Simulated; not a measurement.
The gradient vanishes at this geometry of CI2 (point group D∞h).

```xyz
3

C      0.0000     0.0000     0.0000
I      0.0000     0.0000     2.2964
I      0.0000     0.0000    -2.2964
```
Charge 0, spin multiplicity 1.

Q: A frequency calculation with PBE/def2-TZVP with def2 ECPs, restricted follows. What does it show?

A: Saddle of order 2, 484i, 484i cm⁻¹. Modes (cm⁻¹): 484i, 484i, 145, 272. The lowest imaginary mode moves mainly C1. Stepping along it and relaxing lowers the energy by 48.0 kcal/mol: the bonds are kept, in a shape that is bent, 112° (that point against this one: C–I 2.11 against 2.30 Å; sorted bond angles differing by up to 68°), and the point group is then C2v (minimum). The multiplicity was held at 1; other spin states were not compared, and one may lie lower.
